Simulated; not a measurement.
Reaction (formal exchange of groups at a C–C bond): `N#C[CH2][AlH2]` + `FBF` → `N#CB(F)F` + `[CH3][AlH2]`

Calculated with an electronic-structure code (gas phase, PBE0-D4/def2-TZVP geometries, no zero-point term in ΔE). CCSD(T)/CBS is the MP2 limit (def2-TZVPP, def2-QZVPP) plus CCSD(T) − MP2 in def2-TZVPP, frozen cores. This one scheme is used for every species. DFT in def2-TZVPP.

```
         level  ΔE (kJ/mol)
       r2SCAN0        -20.0
MP2/def2-TZVPP        -22.5
```

**Question.** What does CCSD(T)/CBS give? (Best estimate.)

**Answer.** The calculation gave: -24.8 kJ/mol. The listed levels differ from it by 4.8, 2.3 kJ/mol.

Largest T1 diagnostic among the species: 0.014.

From BLYP to BHLYP (50 % exact exchange), in def2-TZVPP and without D4, ΔE moves by +3.6 kJ/mol. Leaving LDA and LC-ωPBE aside and taking each functional with its dispersion term where it has one, the values, not all of them listed here, spread over 13.4 kJ/mol, from B97M-V to HSE06-D4. LDA lies +5.4 kJ/mol from PBE without D4. At CCSD(T), def2-SVP lies −5.9 kJ/mol from the extrapolated value and def2-TZVPP −1.1 kJ/mol.

CCSD(T)/CBS has its own doubt, a few kJ/mol and more with outer-core shells, so smaller differences from it don't rank the levels.

Wall times of runs on species here (4 to 8 atoms): CCSD(T)/def2-SVP single point (4 runs), 0.4 to 1.4 s each; LC-wPBE/def2-TZVPP single point, 1.9 s; MP2/def2-QZVPP single point (2 runs), 5.5 to 12 s each; CCSD(T)/def2-QZVPP single point (2 runs), 46 s to 6.2 min each. They ran on 2 threads of Arm Neoverse V2 (where recorded). Some hosts were shared, so the times are rough. The program was a development build.
